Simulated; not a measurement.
Reaction (cleavage of the Si–B bond): `C=C(O)B([SiH3])Cl` + `N[SiH](Cl)Cl` → `[SiH3]N[SiH](Cl)Cl` + `C=C(O)BCl`

Gas-phase electronic energies from the program, PBE0-D4/def2-TZVP geometries. CCSD(T)/CBS adds triple-zeta CCSD(T) − MP2 to the extrapolated MP2 energy (def2 sets, frozen cores). DFT in def2-TZVPP. B3LYP here is the variant with VWN-RPA as its local correlation; programs differ in this. One conformer a species, not always the lowest.

`C=C(O)B([SiH3])Cl`:

Cartesian coordinates in Å:
```
C 0.343 1.431 -1.651
C 0.393 0.657 -0.560
O 1.434 0.667 0.322
B -0.722 -0.349 -0.155
Si -0.550 -1.464 1.523
Cl -2.140 -0.512 -1.167
H -0.512 1.375 -2.310
H 1.135 2.128 -1.910
H 2.100 1.302 0.037
H 0.675 -2.307 1.449
H -0.429 -0.575 2.712
H -1.728 -2.352 1.711
```

`N[SiH](Cl)Cl`:

Cartesian coordinates in Å:
```
N 0.941 0.397 -0.441
Si -0.472 -0.071 0.363
Cl -2.045 0.799 -0.603
Cl -0.829 -2.095 0.390
H 0.980 0.405 -1.448
H 1.842 0.206 -0.032
H -0.418 0.359 1.771
```

`[SiH3]N[SiH](Cl)Cl`:

Cartesian coordinates in Å:
```
Si 0.904 1.341 -0.135
N 0.425 -0.252 0.360
Si -0.974 -1.106 -0.081
Cl -0.507 -3.056 -0.486
Cl -2.374 -1.146 1.414
H 0.899 2.291 1.008
H -0.076 1.783 -1.156
H 2.272 1.321 -0.713
H 1.012 -0.700 1.052
H -1.581 -0.477 -1.264
```

`C=C(O)BCl`:

Z-matrix (Å, degrees):
```
C
C 1 1.341
H 1 1.081 2 119.6
H 1 1.087 2 122.9 3 -180.0
O 2 1.355 1 124.0 3 179.9
B 2 1.545 1 118.3 3 -0.1
H 5 0.963 2 109.7 1 -0.0
Cl 6 1.738 2 121.4 1 -179.8
H 6 1.191 2 120.2 1 0.2
```

| level | ΔE (kcal/mol) | difference from CCSD(T)/CBS |
| --- | --- | --- |
| r2SCAN-D4 | -16.4 | 1.2 |
| PBE0-D4 | -15.3 | 2.3 |
| B3LYP-D4 | -17.5 | 0.1 |
| ωB97X-V | -17.1 | 0.5 |
| ωB97M-V | -18.0 | -0.4 |
| B2PLYP | -18.5 | -0.9 |
| PBE | -13.9 | 3.7 |
| r2SCAN | -16.4 | 1.2 |
| PBE0 | -15.5 | 2.1 |
| HF/def2-TZVPP | -22.0 | -4.4 |
| SCS-MP2/def2-TZVPP | -19.9 | -2.3 |
| CCSD(T)/def2-TZVPP | -17.9 | -0.3 |
| MP2/def2-QZVPP | -19.4 | -1.8 |
| SCS-MP2/def2-QZVPP | -19.9 | -2.3 |
| HF/CBS(def2) | -22.5 | -4.9 |
| MP2/CBS(def2) | -19.2 | -1.6 |
| CCSD(T)/CBS | -17.6 | 0 |

Largest T1 diagnostic among the species: 0.014.

In def2-TZVPP, CCSD(T) changes the Hartree–Fock value by +4.2 kcal/mol (the triples alone add +0.6 kcal/mol) and MP2 changes it by +2.6 kcal/mol. From PBE to PBE0 (25 % exact exchange), in def2-TZVPP and without D4, ΔE moves by −1.6 kcal/mol.

CCSD(T)/CBS has its own doubt, a few kJ/mol and more with outer-core shells, so smaller differences from it don't rank the levels.

Wall times of runs on species here (7 to 12 atoms): PBE0-D4/def2-TZVPP single point (4 runs), 2.2 to 4.6 s each on 2 to 4 threads; B3LYP-D4/def2-TZVPP single point (4 runs), 3.2 to 7 s each on 2 to 4 threads; wB97X-V/def2-TZVPP single point (4 runs), 4.9 to 11 s each on 2 to 4 threads; wB97M-V/def2-TZVPP single point (4 runs), 7 to 16 s each on 2 to 4 threads; PBE0-D4/def2-TZVP relaxation (4 runs), 17 to 45 s each on 2 to 4 threads; CCSD(T)/def2-TZVPP single point (4 runs), 4.2 s to 5.1 min each on 2 to 4 threads, plus one NVIDIA H100 GPU for one of the runs. They ran on various AMD EPYC, Arm Neoverse and Intel Xeon processors. The hosts and some GPUs were shared with other jobs. The program was a development build.
